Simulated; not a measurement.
Relaxation of CH$_{7}$NOSSi (12 atoms, charge 0, multiplicity 1), to a largest force component of 0.02 eV/Å in at most 50 steps.

All numbers below come from an electronic-structure code, RKS B3LYP-D4/def2-SVP.

```xyz
12
Properties=species:S:1:pos:R:3
C -1.869 1.048 -0.402
S -1.269 -0.527 0.053
Si 0.784 -0.302 -0.231
N 1.562 -1.670 0.479
O 1.373 0.901 0.722
H -1.668 1.343 -1.454
H -2.452 -1.157 0.378
H -1.484 1.893 0.233
H 1.234 -0.151 -1.580
H 1.283 -2.467 -0.103
H 0.945 -1.869 1.351
H 2.165 0.663 1.281
```

Where does it end, and by what steps?

The run ended unconverged. After 49 steps the energy has fallen by 2.419 eV; H12 moved furthest, 1.51 Å.

```csv
step,energy less start (eV),largest force component (eV/Å),accepted
0,0.0000,2.743,yes
2,-1.0971,1.635,yes
4,-1.5016,1.190,yes
6,-1.8421,1.189,yes
8,-2.0503,0.652,yes
10,-2.1010,0.213,yes
12,-2.1062,0.591,no
14,-2.1228,0.217,yes
16,-2.1287,0.127,yes
18,-2.1347,0.103,yes
20,-2.1357,0.123,yes
22,-2.1371,0.027,yes
24,-2.1374,0.060,yes
26,-2.1375,0.031,yes
28,-2.1376,0.027,yes
30,-2.1377,0.038,yes
32,-2.1376,0.094,no
34,-2.1378,0.031,yes
36,-2.1098,1.342,no
38,-2.1399,0.090,yes
40,-2.0805,2.050,no
42,-2.1672,0.285,yes
44,-2.2014,1.369,yes
46,-2.3097,1.028,yes
48,-2.3839,0.545,yes
49,-2.4193,0.441,yes
```

```xyz
12
Properties=species:S:1:pos:R:3
C -1.237 1.553 -0.193
S -1.315 -0.047 0.484
Si 0.778 -0.592 -0.056
N 1.326 -2.100 0.527
O 1.544 0.640 0.733
H -0.977 1.587 -1.269
H -2.020 -1.106 -0.191
H -2.134 2.138 0.068
H 0.834 -0.602 -1.541
H 1.300 -2.938 -0.042
H 1.487 -2.288 1.511
H 1.017 1.459 0.695
```

The run took 2.3 min on 2 threads of Arm Neoverse V2, on a shared host, peak memory 0.26 GiB.
